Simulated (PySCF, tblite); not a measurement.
Isomers of C8H11OP, one GFN2-xTB conformer each. Single-point energies are computed at PBE0/pcSseg-1 (PySCF, gas phase, no added dispersion term), electronic only.

```tsv
SMILES	GFN2-xTB relative energy (kJ/mol)
CC(=O)P1C=CC(C)C=C1	106.9
COc1cpcc(C)c1C	0.0
C=[P@@]1(c2ccco2)C[C@H]1C	247.6
```

Conformers: `[CH3:1][C:2](=[O:3])[P:4]1[CH:5]=[CH:6][CH:7]([CH3:8])[CH:9]=[CH:10]1` with C1–C2–P4–C5 -50°, C2–P4–C5–C6 -133°, C5–C6–C7–C8 -82°, C6–C7–C9–C10 -39°, C2–P4–C10–C9 135°; `[CH3:1][O:2][c:3]1[cH:4][p:5][cH:6][c:7]([CH3:8])[c:9]1[CH3:10]` with C1–O2–C3–C4 0°; `[CH2:1]=[P@@:2]1([c:3]2[cH:4][cH:5][cH:6][o:7]2)[CH2:8][C@H:9]1[CH3:10]` with C1–P2–C3–C4 178°.

What does PBE0/pcSseg-1 give for the same structures?

```tsv
SMILES	PBE0/pcSseg-1 E (Eh)	PBE0/pcSseg-1 (kJ/mol)	GFN2-xTB (kJ/mol)	point group
COc1cpcc(C)c1C	-727.38861	0.0	0.0	Cs
CC(=O)P1C=CC(C)C=C1	-727.36092	72.7	106.9	C1
C=[P@@]1(c2ccco2)C[C@H]1C	-727.27863	288.7	247.6	C1
```

Both levels put the same isomer lowest; measured from each level's own lowest isomer, the values differ by up to 41.1 kJ/mol (C=[P@@]1(c2ccco2)C[C@H]1C: 247.6 against 288.7). As drawn, the highest has a three-membered ring, which the lowest lacks.

Which frontier levels, dipoles and rotational constants go with these structures?

```json
{"SMILES": "COc1cpcc(C)c1C", "HOMO (eV, PBE0/pcSseg-1)": "-6.42", "LUMO (eV)": "-1.19", "dipole (D)": "1.94", "A, B, C (MHz)": "1490, 1073, 631.1"}
{"SMILES": "CC(=O)P1C=CC(C)C=C1", "HOMO (eV, PBE0/pcSseg-1)": "-6.29", "LUMO (eV)": "-0.78", "dipole (D)": "2.87", "A, B, C (MHz)": "2498, 788.1, 687.3"}
{"SMILES": "C=[P@@]1(c2ccco2)C[C@H]1C", "HOMO (eV, PBE0/pcSseg-1)": "-5.67", "LUMO (eV)": "-0.56", "dipole (D)": "3.46", "A, B, C (MHz)": "2499, 750.8, 642.5"}
```

What happens when harmonic zero-point energies from GFN2-xTB frequencies are added?

| SMILES | ZPE (kJ/mol) | electronic (kJ/mol) | with ZPE (kJ/mol) |
| --- | --- | --- | --- |
| COc1cpcc(C)c1C | 441.7 | 0.0 | 0.0 |
| CC(=O)P1C=CC(C)C=C1 | 436.5 | 72.7 | 67.5 |
| C=[P@@]1(c2ccco2)C[C@H]1C | 430.7 | 288.7 | 277.7 |

The zero-point energies span 11.0 kJ/mol. The order is unchanged.

Wall time of the runs with 21 atoms in the input, where recorded: PBE0/pcSseg-1 NMR shielding in PySCF (3 runs), 59 s to 2.8 min each. They ran on one thread of Arm Neoverse N1 or Arm Neoverse V1 (where recorded). The times give a sense of scale. Some hosts were shared, so the times are rough.
